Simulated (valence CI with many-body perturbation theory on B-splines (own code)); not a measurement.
E1 transitions of Pa⁷⁶⁺

Method: valence CI with perturbative core correlation (CI+MBPT): five valence electrons over a frozen Dirac-Fock core [Ne], radial functions for each j: 9 s, 9 p, 8 d, 6 f, 3 g, 1 h, with the one-electron correlation potential Σ1, the two-electron term Σ2, the three-electron term Σ3, Breit, model QED; selected CI, second order for the rest (own B-spline code, finite nucleus).

No measured spectrum was set against this ion. As an estimate, large intervals hold to a few tenths of a per cent, small ones and those within an open d or f shell to about a per cent. Among the levels kept, up to 620 cm⁻¹ of a level comes from second order outside the variational space, and about a tenth of that is noise between levels of different J, which matters for small intervals.

Lines 151 to 200 of 245 in falling wavelength, among levels below 138.20 Ry, chosen from the strongest by gf and those to the six lowest levels. Wavelengths and rates use the calculated energies. Electric multipoles are in the length gauge, E1 and E2 with the static RPA response of the core. Weak lines are less certain than strong ones. Lines between different terms over intervals too small for the method are left out, as are lines whose strength nearly cancels. The highest levels of a list are the least certain.

Levels are named by their leading jj configuration (3d3/2^4 stands for four electrons in 3d with j = 3/2), which in mixed levels can hold well under half, so a name can repeat and another be missing. Letters in brackets count levels of one name in rising energy.

```tsv
λ vac (Å)	Upper	Lower	A (s⁻¹)	S (a.u.) with core polarisation	S without
23.18	(3s^2 3p1/2 3d3/2 3d5/2) J=9/2	(3s^2 3p1/2 3p3/2 3d3/2) J=7/2	8.44e+11	5.19e-02	5.24e-02
23.12	(3s^2 3p1/2 3p3/2 3d5/2) J=1/2	(3s^2 3p1/2 3p3/2^2) J=1/2	1.08e+12	1.32e-02	1.33e-02
23.09	(3s^2 3p1/2 3p3/2 3d5/2) J=5/2 [b]	(3s^2 3p1/2 3p3/2^2) J=5/2	3.21e+11	1.17e-02	1.18e-02
23.05	(3s^2 3p1/2 3d3/2 3d5/2) J=3/2 [b]	(3s^2 3p1/2 3p3/2 3d3/2) J=1/2 [b]	6.21e+11	1.50e-02	1.52e-02
23.03	(3s 3p1/2^2 3p3/2 3d5/2) J=7/2 [a]	(3s 3p1/2^2 3p3/2^2) J=5/2	8.51e+11	4.10e-02	4.14e-02
23.01	(3s^2 3p1/2 3d3/2 3d5/2) J=3/2 [a]	(3s^2 3p1/2 3p3/2 3d3/2) J=3/2 [a]	5.20e+11	1.25e-02	1.26e-02
23.00	(3s 3p1/2^2 3p3/2 3d5/2) J=3/2 [b]	(3s 3p1/2^2 3p3/2^2) J=1/2	6.37e+11	1.53e-02	1.55e-02
23.00	(3s^2 3p1/2 3d3/2 3d5/2) J=5/2 [a]	(3s^2 3p1/2 3p3/2 3d3/2) J=5/2 [a]	3.53e+11	1.27e-02	1.29e-02
22.93	(3s^2 3p1/2 3d3/2 3d5/2) J=3/2 [a]	(3s^2 3p1/2 3p3/2 3d3/2) J=1/2 [a]	3.43e+11	8.17e-03	8.26e-03
22.92	(3s 3p1/2^2 3p3/2 3d5/2) J=1/2	(3s 3p1/2^2 3p3/2^2) J=3/2	6.28e+10	7.47e-04	7.54e-04
22.91	(3s^2 3p1/2 3p3/2 3d5/2) J=7/2 [b]	(3s^2 3p1/2 3p3/2^2) J=5/2	1.41e+12	6.68e-02	6.74e-02
22.88	(3s 3p1/2^2 3p3/2 3d5/2) J=5/2 [b]	(3s 3p1/2^2 3p3/2^2) J=3/2	1.14e+12	4.03e-02	4.07e-02
22.84	(3s^2 3p1/2 3d3/2 3d5/2) J=5/2 [b]	(3s^2 3p1/2 3p3/2 3d3/2) J=5/2 [b]	1.01e+11	3.57e-03	3.60e-03
22.83	(3s^2 3p1/2 3d3/2 3d5/2) J=1/2	(3s^2 3p1/2 3p3/2 3d3/2) J=3/2 [a]	2.15e+11	2.52e-03	2.55e-03
22.80	(3s 3p1/2^2 3p3/2 3d5/2) J=3/2 [a]	(3s 3p1/2^2 3p3/2^2) J=5/2	1.34e+11	3.15e-03	3.18e-03
22.76	(3s^2 3p1/2 3d3/2 3d5/2) J=1/2	(3s^2 3p1/2 3p3/2 3d3/2) J=1/2 [a]	8.50e+11	9.89e-03	9.99e-03
22.71	(3s^2 3p1/2 3d3/2 3d5/2) J=3/2 [a]	(3s^2 3p1/2 3p3/2 3d3/2) J=5/2 [a]	1.24e+11	2.85e-03	2.88e-03
22.70	(3s^2 3p1/2 3d3/2 3d5/2) J=7/2 [b]	(3s^2 3p1/2 3p3/2 3d3/2) J=5/2 [b]	9.31e+11	4.30e-02	4.34e-02
22.69	(3s 3p1/2^2 3p3/2 3d5/2) J=3/2 [b]	(3s 3p1/2^2 3p3/2^2) J=3/2	8.94e+10	2.06e-03	2.08e-03
22.49	(3s^2 3p1/2 3p3/2 3d5/2) J=5/2 [b]	(3s^2 3p1/2 3p3/2^2) J=3/2	1.49e+12	5.01e-02	5.06e-02
22.43	(3s^2 3p1/2 3p3/2 3d5/2) J=3/2 [b]	(3s^2 3p1/2 3p3/2^2) J=5/2	1.40e+11	3.11e-03	3.15e-03
22.23	(3s 3p1/2^2 3p3/2 3d5/2) J=7/2 [b]	(3s 3p1/2^2 3p3/2^2) J=5/2	4.35e+11	1.89e-02	1.91e-02
22.05	(3s^2 3p1/2 3d3/2 3d5/2) J=3/2 [a]	(3s 3p1/2^2 3p3/2^2) J=3/2	8.21e+10	1.74e-03	1.76e-03
21.86	(3s^2 3p1/2 3p3/2 3d5/2) J=3/2 [b]	(3s^2 3p1/2 3p3/2^2) J=3/2	5.25e+07	1.08e-06	1.09e-06
21.71	(3s^2 3p1/2 3p3/2 3d5/2) J=1/2	(3s^2 3p1/2 3p3/2^2) J=3/2	1.30e+11	1.31e-03	1.33e-03
21.59	(3s 3p1/2^2 3p3/2 3d5/2) J=5/2 [b]	(3s 3p1/2^2 3p3/2^2) J=5/2	4.68e+10	1.39e-03	1.41e-03
21.42	(3s 3p1/2^2 3p3/2 3d5/2) J=3/2 [b]	(3s 3p1/2^2 3p3/2^2) J=5/2	4.69e+10	9.11e-04	9.20e-04
21.32	(3s^2 3p1/2 3d3/2 3d5/2) J=7/2 [a]	(3s 3p1/2^2 3p3/2^2) J=5/2	2.04e+10	7.81e-04	7.88e-04
21.11	(3s^2 3p1/2 3d3/2 3d5/2) J=7/2 [b]	(3s^2 3p1/2 3p3/2 3d3/2) J=7/2	1.36e+10	5.04e-04	5.10e-04
20.57	(3s^2 3p1/2 3d3/2 3d5/2) J=7/2 [b]	(3s^2 3p1/2 3p3/2 3d3/2) J=5/2 [a]	2.57e+10	8.85e-04	8.94e-04
18.73	(3s^2 3p1/2 3p3/2^2) J=3/2	(3s^2 3p1/2^2 3d3/2) J=3/2	6.83e+05	8.86e-09	8.61e-09
18.34	(3s^2 3p1/2 3p3/2^2) J=5/2	(3s^2 3p1/2^2 3d3/2) J=3/2	3.24e+09	5.91e-05	5.99e-05
17.80	(3s^2 3p1/2 3p3/2^2) J=1/2	(3s^2 3p1/2^2 3d3/2) J=3/2	1.96e+08	1.09e-06	1.11e-06
15.14	(3s 3p1/2^2 3d3/2^2) J=3/2	(3s^2 3p1/2 3p3/2^2) J=1/2	7.34e+06	5.03e-08	5.09e-08
14.77	(3s 3p1/2^2 3d3/2^2) J=3/2	(3s^2 3p1/2 3p3/2^2) J=5/2	3.73e+07	2.38e-07	2.40e-07
14.54	(3s 3p1/2^2 3d3/2^2) J=5/2	(3s^2 3p1/2 3p3/2^2) J=5/2	9.48e+06	8.63e-08	8.73e-08
14.53	(3s 3p1/2^2 3d3/2^2) J=3/2	(3s^2 3p1/2 3p3/2^2) J=3/2	3.91e+05	2.37e-09	2.38e-09
14.41	(3s 3p1/2^2 3d3/2^2) J=1/2	(3s^2 3p1/2 3p3/2^2) J=1/2	8.87e+04	2.62e-10	2.63e-10
14.30	(3s 3p1/2^2 3d3/2^2) J=5/2	(3s^2 3p1/2 3p3/2^2) J=3/2	1.12e+08	9.67e-07	9.77e-07
13.85	(3s 3p1/2^2 3d3/2^2) J=1/2	(3s^2 3p1/2 3p3/2^2) J=3/2	1.38e+08	3.61e-07	3.65e-07
12.72	(3s 3p1/2^2 3p3/2 3d3/2) J=5/2 [a]	(3s^2 3p1/2^2 3d5/2) J=5/2	4.80e+08	2.92e-06	2.95e-06
12.69	(3s 3p1/2^2 3p3/2 3d3/2) J=3/2 [a]	(3s^2 3p1/2^2 3d5/2) J=5/2	3.29e+08	1.33e-06	1.34e-06
12.53	(3s 3p1/2^2 3p3/2 3d3/2) J=7/2	(3s^2 3p1/2^2 3d5/2) J=5/2	5.36e+10	4.16e-04	4.21e-04
12.26	(3s 3p1/2^2 3p3/2 3d3/2) J=3/2 [b]	(3s^2 3p1/2^2 3d5/2) J=5/2	8.04e+09	2.93e-05	2.96e-05
12.16	(3s 3p1/2^2 3p3/2 3d3/2) J=5/2 [b]	(3s^2 3p1/2^2 3d5/2) J=5/2	1.15e+10	6.14e-05	6.22e-05
11.77	(3s^2 3p1/2 3d3/2^2) J=5/2	(3s^2 3p1/2^2 3d5/2) J=5/2	3.02e+09	1.46e-05	1.48e-05
11.14	(3s^2 3p1/2 3d3/2^2) J=3/2	(3s^2 3p1/2^2 3d5/2) J=5/2	1.29e+10	3.52e-05	3.57e-05
10.29	(3s 3p1/2^2 3p3/2 3d3/2) J=5/2 [a]	(3s^2 3p1/2^2 3d3/2) J=3/2	3.67e+10	1.18e-04	1.20e-04
10.27	(3s 3p1/2^2 3p3/2 3d3/2) J=3/2 [a]	(3s^2 3p1/2^2 3d3/2) J=3/2	3.40e+11	7.27e-04	7.36e-04
10.26	(3s 3p1/2^2 3p3/2 3d5/2) J=5/2 [a]	(3s^2 3p1/2^2 3d5/2) J=5/2	1.26e+12	4.01e-03	4.06e-03
```

Cost: the calculation behind this took 2.9 min of wall time on one thread of Arm Neoverse V1. The host was shared, so the time is rough.
